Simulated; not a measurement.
Consider the ligand exchange at the Al–C bond: `C=[C]([AlH2])[SiH2]S` + NH₃ → `[NH2][AlH2]` + `C=C[SiH2]S`.

Calculated with an electronic-structure code (gas phase, PBE0-D4/def2-TZVP geometries, no zero-point term in ΔE). CCSD(T)/CBS adds triple-zeta CCSD(T) − MP2 to the extrapolated MP2 energy (def2 sets, frozen cores). This one scheme is used for every species. DFT in def2-TZVPP. B3LYP here is the variant with VWN-RPA as its local correlation; programs differ in this. HSE06 is defined as in plane-wave codes. Each species was taken in one conformer, which may not be the lowest. Close contacts that the SMILES don't draw, and that count in the energies: S···Al 2.57 Å in `C=[C]([AlH2])[SiH2]S`.

| level | ΔE (kJ/mol) | difference from CCSD(T)/CBS |
| --- | --- | --- |
| LDA (SPW92) | -51.0 | 16.3 |
| PBE-D4 | -51.3 | 16.0 |
| revPBE-D4 | -49.2 | 18.1 |
| BLYP-D4 | -67.6 | -0.3 |
| B97M-V | -67.3 | 0.0 |
| PBE0-D4 | -54.3 | 13.0 |
| B3LYP-D4 | -69.4 | -2.1 |
| r2SCANh-D4 | -61.8 | 5.5 |
| r2SCAN0-D4 | -62.5 | 4.8 |
| HSE06-D4 | -54.0 | 13.3 |
| BHLYP-D4 | -72.5 | -5.2 |
| CAM-B3LYP-D4 | -77.2 | -9.9 |
| ωB97X-V | -68.1 | -0.8 |
| ωB97M-V | -66.1 | 1.2 |
| B2PLYP | -77.2 | -9.9 |
| PBE-QIDH | -62.0 | 5.3 |
| PBE | -59.0 | 8.3 |
| BLYP | -82.9 | -15.6 |
| r2SCAN | -63.2 | 4.1 |
| PBE0 | -61.1 | 6.2 |
| B3LYP | -82.1 | -14.8 |
| r2SCANh | -63.9 | 3.4 |
| r2SCAN0 | -64.9 | 2.4 |
| HSE06 | -60.6 | 6.7 |
| BHLYP | -85.7 | -18.4 |
| CAM-B3LYP | -84.6 | -17.3 |
| LC-ωPBE | -67.6 | -0.3 |
| RPA@PBE/def2-TZVPP | -66.1 | 1.2 |
| MP2/def2-SVP | -70.3 | -3.0 |
| CCSD(T)/def2-SVP | -70.0 | -2.7 |
| HF/def2-TZVPP | -98.2 | -30.9 |
| MP2/def2-TZVPP | -65.8 | 1.5 |
| SCS-MP2/def2-TZVPP | -72.3 | -5.0 |
| CCSD(T)/def2-TZVPP | -67.0 | 0.3 |
| HF/def2-QZVPP | -99.3 | -32.0 |
| MP2/def2-QZVPP | -66.3 | 1.0 |
| SCS-MP2/def2-QZVPP | -73.0 | -5.7 |
| HF/CBS(def2) | -99.4 | -32.1 |
| MP2/CBS(def2) | -66.1 | 1.2 |
| CCSD/CBS(def2) | -73.5 | -6.2 |
| CCSD(T)/CBS | -67.3 | 0 |

Largest T1 diagnostic among the species: 0.012.

The D4 term adds +12.7 kJ/mol with B3LYP and +6.8 kJ/mol with PBE0; it sums over pairs of atoms, weighted by their polarisabilities, and B3LYP, whose exchange is more repulsive, gets the larger term. Leaving LDA and LC-ωPBE aside and taking each functional with its dispersion term where it has one, the values spread over 28.0 kJ/mol, from CAM-B3LYP-D4 to revPBE-D4. LDA lies +8.0 kJ/mol from PBE without D4.

CCSD(T)/CBS has its own doubt, a few kJ/mol and more with outer-core shells, so smaller differences from it don't rank the levels.

Wall-clock times of runs on species here (4 to 12 atoms): BLYP-D4/def2-TZVPP single point (4 runs), 0.46 to 3.2 s each; LC-wPBE/def2-TZVPP single point (4 runs), 0.75 to 4 s each; CAM-B3LYP-D4/def2-TZVPP single point (4 runs), 0.56 to 5.5 s each; B97M-V/def2-TZVPP single point (4 runs), 1.2 to 15 s each; PBE0-D4/def2-TZVP relaxation (4 runs), 2.4 to 46 s each; PBE0-D4/def2-TZVP vibrational analysis (4 runs), 7.5 s to 3.7 min each. They ran on 2 to 4 threads of various AMD EPYC and Arm Neoverse processors (where recorded). Some hosts were shared with other jobs. The program was a development build.
